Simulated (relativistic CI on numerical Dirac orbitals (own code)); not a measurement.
Line list: Electric-dipole lines, At⁸¹⁺

These numbers are calculated, not measured: Dirac-Coulomb-Breit CI, separate exchange-only KLI orbitals for each configuration, model QED, unscaled Slater integrals (own radial code, finite nucleus).

Configuration list (outside the closed core 1s2): 2s2, 2s.2p, 2p2, 2p.3s, 2p.3p, 2s.3s, 2s.3p, 2s.3d, 2s.4s, 2s.4p, 2s.4d, 2s.4f, 3s2, 3s.3p, 3p2. Levels of other configurations are missing.

```tsv
λ vac (Å)	Lower	Upper	A (s⁻¹)	E lower (Ry)	E upper (Ry)
0.6024	2s.2p 3P°_1 [3]	2s.4d 3D_2 [42]	1.05e+15	19.36	1532.06
0.6930	2s.2p 3P°_2 [5]	2s.4d 3D_3 [43]	9.74e+14	223.60	1538.65
0.7635	2s.2p 3P°_2 [5]	2p.3p 3D_3 [31]	8.02e+14	223.60	1417.20
0.7653	2s2 1S_0 [1]	2s.3p 1P°_1 [20]	1.09e+15	0.00	1190.68
0.7747	2s.2p 3P°_0 [2]	2s.3d 3D_1 [21]	1.95e+15	16.53	1192.87
0.7763	2s.2p 3P°_1 [3]	2s.3d 3D_2 [22]	3.00e+15	19.36	1193.28
0.8038	2s.2p 3P°_2 [5]	2p.3p 3D_2 [30]	7.02e+14	223.60	1357.28
0.8039	2s.2p 3P°_2 [5]	2p.3p 3P_1 [29]	1.15e+15	223.60	1357.23
0.8074	2s2 1S_0 [1]	2s.3p 3P°_1 [13]	9.12e+14	0.00	1128.64
0.8090	2s.2p 3P°_1 [3]	2p.3p 3D_1 [17]	9.69e+14	19.36	1145.75
0.8096	2s.2p 1P°_1 [6]	2p.3p 3D_2 [30]	6.98e+14	231.65	1357.28
0.9251	2s.2p 3P°_2 [5]	2s.3d 3D_3 [24]	2.99e+15	223.60	1208.67
0.9306	2s.2p 1P°_1 [6]	2s.3d 1D_2 [26]	1.85e+15	231.65	1210.88
0.9328	2s.2p 1P°_1 [6]	2p.3p 3D_2 [23]	8.30e+14	231.65	1208.56
0.9398	2s.2p 3P°_2 [5]	2s.3d 3D_2 [22]	4.95e+14	223.60	1193.28
2.2589	2s.3p 3P°_1 [13]	2s.4d 3D_2 [42]	2.43e+14	1128.64	1532.06
2.6140	2s.3p 3P°_2 [19]	2s.4d 3D_3 [43]	3.15e+14	1190.05	1538.65
2.6150	2s.3p 1P°_1 [20]	2s.4d 1D_2 [44]	2.86e+14	1190.68	1539.17
2.6297	2s.3d 3D_1 [21]	2s.4f 3F°_2 [46]	5.49e+14	1192.87	1539.40
2.6331	2s.3d 3D_2 [22]	2s.4f 3F°_3 [45]	6.04e+14	1193.28	1539.36
2.7273	2p.3p 3D_2 [23]	2s.4f 1F°_3 [48]	1.88e+14	1208.56	1542.69
2.7293	2s.3d 3D_3 [24]	2s.4f 3F°_4 [47]	6.25e+14	1208.67	1542.56
2.7464	2s.3d 1D_2 [26]	2s.4f 1F°_3 [48]	4.04e+14	1210.88	1542.69
3.9028	2s.2p 3P°_2 [5]	2p2 3P_2 [9]	3.75e+13	223.60	457.09
3.9338	2s2 1S_0 [1]	2s.2p 1P°_1 [6]	4.89e+13	0.00	231.65
3.9501	2s.2p 3P°_1 [3]	2p2 1D_2 [8]	3.54e+13	19.36	250.05
4.0421	2s.2p 1P°_1 [6]	2p2 3P_2 [9]	3.43e+13	231.65	457.09
13.232	2s.3s 3S_1 [11]	2s.3p 3P°_2 [19]	5.96e+12	1121.18	1190.05
13.702	2p.3s 3P°_2 [27]	2p.3p 3D_3 [31]	5.47e+12	1350.70	1417.20
31.990	2s.4s 3S_1 [35]	2s.4p 3P°_2 [39]	1.46e+12	1502.30	1530.78
```

Terms are leading LS components. Brackets give the number of a level in order of energy, since labels repeat. The list gives strong lines, with weight on those to low levels, without lines whose two gauges differ by over a factor of 2.5, among the lowest 48 of 58 levels, so that lines to higher ones, which can be the strongest, are missing. Levels whose partners in the same complex of configurations lie outside the list can be far off, and so can their lines. Rates are taken at the computed energies, electric ones in the length gauge.

At this charge energies of transitions that change n are usually good to better than 1 %, and those within a shell (Δn = 0) to a few per cent.

LS names give the leading component of a level, which can be under half, so a name can repeat, a term be missing and a line seem to break the LS rules.

Time and hardware: the run behind this needed 0.37 s on one thread (processor not recorded).
